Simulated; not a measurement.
Values are calculated unless marked as measured or tabulated.
The californium ion Cf5+, 93 electrons, occupied as [Rn] 5f(5/2: 6, 7/2: 0) 7p(1/2: 1, 3/2: 0) (not the ground configuration). Code: a radial shooting solver on a logarithmic mesh with Libxc functionals. Model: Dirac Kohn-Sham, BLYP, spin-unpolarised, spherical densities, finite nucleus; Fermi nuclear charge, rms radius 5.84 fm (estimated from 0.836 A^(1/3) + 0.57 fm).

X-ray form factor f0, the Fourier transform of the density (f0(0) = 93):

sin(theta)/lambda (1/angstrom),f0 (electrons)
0.05,92.124
0.1,89.703
0.15,86.218
0.2,82.165
0.25,77.906
0.3,73.669
0.4,65.799
0.5,59.124
0.6,53.604
0.8,44.961
1,38.385
1.25,32.059
1.5,27.045
2,19.691

Timing: the run behind this needed 0.19 s of wall time on one thread (processor not recorded).
